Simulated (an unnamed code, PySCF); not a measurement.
Reaction R1 → 3 P1, each structure at its B3LYP-D3(BJ)/def2-TZVP stationary point, reached from a drawn start (curvature not checked).
P1: H2O (SMILES O), charge 0, multiplicity 1.
R1, H6O3 (SMILES O.O.O) (charge 0, multiplicity 1):
| atom | x (Å) | y (Å) | z (Å) |
|---|---|---|---|
| O | 1.6053 | -0.0702 | -0.0420 |
| H | 0.9909 | 0.6900 | -0.0899 |
| H | 2.1973 | 0.1068 | 0.6950 |
| O | -0.7358 | 1.4224 | -0.1206 |
| H | -1.0939 | 0.5123 | -0.0949 |
| H | -1.0781 | 1.8227 | -0.9258 |
| O | -0.8678 | -1.3480 | -0.0729 |
| H | 0.1000 | -1.2222 | -0.0119 |
| H | -1.1180 | -1.9140 | 0.6633 |

P less R. No zero-point or thermal terms. One arrangement of each flexible species, with no search for the lowest. No counterpoise correction.

Correlated levels freeze the cores.

Programs: unnamed code (Gaussian orbitals); PySCF for the D3/D4 terms. No computed number here is a measurement.

```
level                      reaction energy (kJ/mol)
-------------------------  ------------------------
PBE/def2-TZVPPD                                67.2
BLYP-D4/def2-TZVPPD                            65.9
revPBE-D3(BJ)/def2-TZVPPD                      58.8
revPBE-D4/def2-TZVPPD                          60.9
B3LYP-D4/def2-TZVPPD                           67.4
wB97M-V/def2-TZVPPD                            66.4
B2PLYP-D4/def2-TZVPPD                          66.2
SCS-MP2/aug-cc-pVDZ                             ___
CCSD/aug-cc-pVDZ                                ___
```

### Question
What belongs in the gaps?

### Answer

- SCS-MP2/aug-cc-pVDZ, reaction energy (kJ/mol): 61.6
- CCSD/aug-cc-pVDZ, reaction energy (kJ/mol): 63.3

The unnamed code is an electronic-structure program.
